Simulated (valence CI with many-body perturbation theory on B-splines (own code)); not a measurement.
# Db³⁴⁺: calculated level list

Computed by valence CI with perturbative core correlation (CI+MBPT): three valence electrons over a frozen Dirac-Fock core [Xe] 4f14, radial functions for each j: 7 s, 7 p, 8 d, 6 f, 4 g, 1 h, with the one-electron correlation potential Σ1, the two-electron term Σ2, the three-electron term Σ3, Breit, model QED; selected CI, second order for the rest, scaled by the run's own slope (own B-spline code, finite nucleus).

The last digits are not significant, and no measured levels were compared; by estimate large intervals hold to a few tenths of a per cent, small ones and those within an open d or f shell to about a per cent. The list stops below the first excitations out of the core.

Levels 1 to 19 of 19, with energies above the lowest level, (5d3/2^3) J=3/2. "Leading %" is the weight of the configuration and term that name the level; weights of strongly mixed levels are sums over their largest components and can fall short. In the jj column 3d3/2^4 stands for four electrons in 3d with j = 3/2. Lifetimes count E1, E2, E3, M1 and M2 decay at the calculated energies, and are blank where another channel may lead or the interval is too uncertain; long ones can be off by a factor of two.

```
No.  Configuration  Term     J  E (cm⁻¹)  Leading %             Leading jj  Lifetime      g
  1            5d3    4F   3/2         0         42         5d3/2^3 (99 %)            0.743
  2            5d3    4F   5/2    196180         80   5d3/2^2 5d5/2 (99 %)   5.86 μs  1.062
  3            5d3    4P   3/2    208580         38   5d3/2^2 5d5/2 (99 %)   7.51 μs  1.169
  4            5d3    2G   7/2    221280         50   5d3/2^2 5d5/2 (98 %)   1.85 ms  1.039
  5            5d3    2H   9/2    221400         48  5d3/2^2 5d5/2 (100 %)    8350 s  1.034
  6            5d3    4P   1/2    221420         57  5d3/2^2 5d5/2 (100 %)   19.7 μs  1.802
  7            5d3    2D   5/2    275090         48   5d3/2^2 5d5/2 (98 %)   66.8 μs  1.224
  8            5d3    4F   7/2    413310         70   5d3/2 5d5/2^2 (99 %)   3.34 μs  1.136
  9            5d3    4F   9/2    425770         49   5d3/2 5d5/2^2 (99 %)   5.68 μs  1.136
 10            5d3    4P   3/2    434560         40  5d3/2 5d5/2^2 (100 %)   2.97 μs  1.110
 11            5d3    2P   1/2    441410         57  5d3/2 5d5/2^2 (100 %)   4.42 μs  1.529
 12            5d3    4P   5/2    442760         46   5d3/2 5d5/2^2 (98 %)   5.29 μs  1.324
 13            5d3    2H  11/2    447980        100  5d3/2 5d5/2^2 (100 %)   14.5 μs  1.088
 14            5d3    2D   5/2    465510         45   5d3/2 5d5/2^2 (99 %)   9.07 μs  1.084
 15            5d3    2F   7/2    466110         76   5d3/2 5d5/2^2 (99 %)   11.3 μs  1.085
 16            5d3    2D   3/2    511830         83   5d3/2 5d5/2^2 (98 %)   6.13 μs  0.866
 17            5d3    2G   9/2    642530         48         5d5/2^3 (99 %)   2.89 μs  1.174
 18            5d3    2P   3/2    670990         44         5d5/2^3 (98 %)   2.76 μs  1.162
 19            5d3    2D   5/2    694810         58         5d5/2^3 (98 %)   2.38 μs  1.176
```

The ionisation energy to 5d2 3F_2 of the next ion comes out as 1128.3 eV (NIST: 1126 ± 5 eV (theoretical)). All 19 levels together are meant to be complete up to 911160 cm⁻¹.

Run time: the calculation behind this took 53 s on one thread of Intel Xeon at 2.3 GHz. The host was shared with other jobs, which can slow a run.
